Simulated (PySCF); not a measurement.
# Levels of Ra⁵¹⁺ from EOM-EA-GCCSD

Reference: closed-shell Ra⁵²⁺, [Kr]; one electron is added. Calculated with PySCF 2.14, two-component X2C-1e with screened spin-orbit coupling, an even-tempered Gaussian basis (18 s from 3.4 bohr⁻², ratio 2.6; 16 p from 4.4 bohr⁻², ratio 2.6; 11 d from 4.4 bohr⁻², ratio 2.6; 5 f from 4.6 bohr⁻², ratio 2.8); frozen [Ar] 3d10; the 114 highest virtual spinors dropped; of the others 74 kept and the rest restored at second order. No Breit or QED terms. Binding energies in eV.

```
level  Koopmans
4d3/2    2876.6
4d5/2    2827.2
```

How does correlation move these levels?

4d3/2: second order 2878.4, EOM-CCSD 2878.3; 4d5/2: second order 2828.9, EOM-CCSD 2828.8.

For comparison, the ionisation energy of Ra⁵¹⁺ is 2876 ± 4 eV (theoretical estimate listed by NIST; NIST Atomic Spectra Database, ionization energies).

Cost: the PySCF run behind this took 11 s (wall time) on one thread of Arm Neoverse V1. The host was shared with other jobs, which can slow a run. Work shared with other runs, such as the integrals, isn't counted.
